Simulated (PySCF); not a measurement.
PySCF input (HF/def2-TZVPD):

```python
from pyscf import gto, scf, dft

mol = gto.M(
    atom='''
    C    -2.43277278    0.10579874   -0.05190472
    C    -0.99922782    0.58830399   -0.06370154
    C    -0.11162489   -0.35959088    0.02596769
    Cl    1.76201171   -0.03261829    0.03417021
    H    -2.95616935    0.42684390   -0.96185182
    H    -2.98740826    0.56219915    0.77821323
    H    -2.57697373   -0.99583124    0.03119948
    H    -0.17189485   -1.44577189    0.10937695
    ''',
    basis='def2-tzvpd',
    charge=-1,
    spin=0,
    verbose=4,
)

mf = scf.RHF(mol).density_fit(auxbasis='def2-universal-jkfit')
mf.conv_tol = 1e-9
mf.max_cycle = 100
mf.max_memory = 1500
mf.kernel()
if not mf.converged:
    mf = mf.newton()
    mf.kernel(mf.make_rdm1())
mf.analyze()
```

End of the output:

```
Extra cycle  E= -575.400505400107  delta_E= -1.39e-11  |g|= 1.86e-06  |ddm|= 7.76e-05
converged SCF energy = -575.400505400107
**** SCF Summaries ****
Total Energy =                        -575.400505400106908
Nuclear Repulsion Energy =             128.266409864984468
One-electron Energy =                -1053.894816771231945
Two-electron Energy =                  350.227901506140597
Two-electron Coulomb Energy =          394.887220457919511
DFT Exchange-Correlation Energy =      -44.659318951778914
HOMO-LUMO gap [eV] =                     7.866363489611593
**** MO energy ****
MO #1   energy= -104.618904572541  occ= 2
MO #2   energy= -11.0638766916853  occ= 2
MO #3   energy= -11.0537484382634  occ= 2
MO #4   energy= -10.9884957419024  occ= 2
MO #5   energy= -10.346196808918   occ= 2
MO #6   energy= -7.812925791687    occ= 2
MO #7   energy= -7.8120775663859   occ= 2
MO #8   energy= -7.81196790993795  occ= 2
MO #9   energy= -0.903549890896571 occ= 2
MO #10  energy= -0.835256999528788 occ= 2
MO #11  energy= -0.712936601735635 occ= 2
MO #12  energy= -0.517567067241526 occ= 2
MO #13  energy= -0.394408844491572 occ= 2
MO #14  energy= -0.387987866909878 occ= 2
MO #15  energy= -0.387267671856224 occ= 2
MO #16  energy= -0.291711882028221 occ= 2
MO #17  energy= -0.279354545162033 occ= 2
MO #18  energy= -0.245373139466139 occ= 2
MO #19  energy= -0.147082861601024 occ= 2
MO #20  energy= -0.108817544244538 occ= 2
MO #21  energy= 0.18026598438682   occ= 0
MO #22  energy= 0.205578331377582  occ= 0
MO #23  energy= 0.216446418513592  occ= 0
MO #24  energy= 0.227211260267848  occ= 0
MO #25  energy= 0.247176062217855  occ= 0
MO #26  energy= 0.254817846188624  occ= 0
MO #27  energy= 0.288521590035817  occ= 0
MO #28  energy= 0.312984096334181  occ= 0
MO #29  energy= 0.326546691281516  occ= 0
MO #30  energy= 0.332098908037014  occ= 0
MO #31  energy= 0.33730435381019   occ= 0
MO #32  energy= 0.366464832950863  occ= 0
MO #33  energy= 0.372540442990017  occ= 0
MO #34  energy= 0.380213349939313  occ= 0
MO #35  energy= 0.404670678056701  occ= 0
MO #36  energy= 0.417005936675886  occ= 0
MO #37  energy= 0.437556690612933  occ= 0
MO #38  energy= 0.448361456378789  occ= 0
MO #39  energy= 0.459702342652595  occ= 0
MO #40  energy= 0.471784189502211  occ= 0
MO #41  energy= 0.475251070740089  occ= 0
MO #42  energy= 0.485419836720046  occ= 0
MO #43  energy= 0.487655348018022  occ= 0
MO #44  energy= 0.504876468223912  occ= 0
MO #45  energy= 0.511426844316364  occ= 0
MO #46  energy= 0.526520615487054  occ= 0
MO #47  energy= 0.5278846382524    occ= 0
MO #48  energy= 0.530966525279347  occ= 0
MO #49  energy= 0.544258577641843  occ= 0
MO #50  energy= 0.550993762537443  occ= 0
MO #51  energy= 0.569971469793892  occ= 0
MO #52  energy= 0.574224950361164  occ= 0
MO #53  energy= 0.579909348700714  occ= 0
MO #54  energy= 0.592704004990586  occ= 0
MO #55  energy= 0.597024258378068  occ= 0
MO #56  energy= 0.604910877328323  occ= 0
MO #57  energy= 0.609679057856352  occ= 0
MO #58  energy= 0.636564706380927  occ= 0
MO #59  energy= 0.659401428886273  occ= 0
MO #60  energy= 0.664022132977358  occ= 0
MO #61  energy= 0.676462611582462  occ= 0
MO #62  energy= 0.683419456731424  occ= 0
MO #63  energy= 0.695277242434058  occ= 0
MO #64  energy= 0.702549927939541  occ= 0
MO #65  energy= 0.735850893721587  occ= 0
MO #66  energy= 0.776577110580442  occ= 0
MO #67  energy= 0.779346033202402  occ= 0
MO #68  energy= 0.788064487883985  occ= 0
MO #69  energy= 0.83511869725389   occ= 0
MO #70  energy= 0.864907409651     occ= 0
MO #71  energy= 0.882001097301734  occ= 0
MO #72  energy= 0.900839309913706  occ= 0
MO #73  energy= 0.902290997895731  occ= 0
MO #74  energy= 0.911278376665384  occ= 0
MO #75  energy= 0.936751802879559  occ= 0
MO #76  energy= 0.947107586013679  occ= 0
MO #77  energy= 0.975662928087189  occ= 0
MO #78  energy= 1.00305574159276   occ= 0
MO #79  energy= 1.01221484801559   occ= 0
MO #80  energy= 1.01691128670227   occ= 0
MO #81  energy= 1.03513837115422   occ= 0
MO #82  energy= 1.03573544331806   occ= 0
MO #83  energy= 1.04526866839011   occ= 0
MO #84  energy= 1.05170137001657   occ= 0
MO #85  energy= 1.0921521583118    occ= 0
MO #86  energy= 1.09409887033041   occ= 0
MO #87  energy= 1.09790052771922   occ= 0
MO #88  energy= 1.13373099846396   occ= 0
MO #89  energy= 1.158023925928     occ= 0
MO #90  energy= 1.21593850546512   occ= 0
MO #91  energy= 1.24118554168545   occ= 0
MO #92  energy= 1.24306315418196   occ= 0
MO #93  energy= 1.27394610935384   occ= 0
MO #94  energy= 1.34206837248223   occ= 0
MO #95  energy= 1.34411773222977   occ= 0
MO #96  energy= 1.42535216266594   occ= 0
MO #97  energy= 1.51315991838271   occ= 0
MO #98  energy= 1.52976455013035   occ= 0
MO #99  energy= 1.56297620423159   occ= 0
MO #100 energy= 1.58265860549129   occ= 0
MO #101 energy= 1.63582554521029   occ= 0
MO #102 energy= 1.674635389539     occ= 0
MO #103 energy= 1.68622338816519   occ= 0
MO #104 energy= 1.81249243240402   occ= 0
MO #105 energy= 1.86409816932975   occ= 0
MO #106 energy= 1.87465628953676   occ= 0
MO #107 energy= 1.96396024901845   occ= 0
[...]
```

It need not be the lowest isomer of its formula. Whether it binds its extra electron was not tested at this geometry.
